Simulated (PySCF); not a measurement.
Here is a job for PySCF.
```python
from pyscf import gto, scf, dft
from pyscf.geomopt import geometric_solver

mol = gto.Mole()
mol.atom = '''
    C     0.090025   -0.123081   -0.546649
    N    -0.067995   -0.008221    0.613057
    H    -0.194997    0.010344   -1.434701
'''
mol.basis = 'sto-3g'
mol.charge = 1
mol.spin = 1
mol.verbose = 3
mol.build()

def method(m):
    mf = dft.UKS(m)
    mf.xc = 'b3lyp'
    return mf

conv, mol_eq = geometric_solver.kernel(method(mol), maxsteps=100)
print('optimisation converged:', conv)
print(mol_eq.tostring(format='xyz'))
mf = method(mol_eq)
mf.kernel()
```

Q: What is the computed number of basis functions (B3LYP/STO-3G (PySCF))?

A: 11

Q: Estimate the HOMO energy that B3LYP/STO-3G returns for this input.

A: -19.02 eV

Q: Estimate the total energy at the end of the optimisation that B3LYP/STO-3G returns for this input.

A: -91.7546 Eh

Q: Estimate the nuclear repulsion energy that B3LYP/STO-3G returns for this input.

A: 21.3537 Eh

Q: Estimate the Mulliken (on the basis functions themselves) charges in atom order that B3LYP/STO-3G returns for this input.

A: C1 0.39, N2 0.27, H3 0.34

Q: What <S^2> does B3LYP/STO-3G give?

A: 0.751

These values belong to the state on which the SCF converged, which isn't shown to be the lowest.
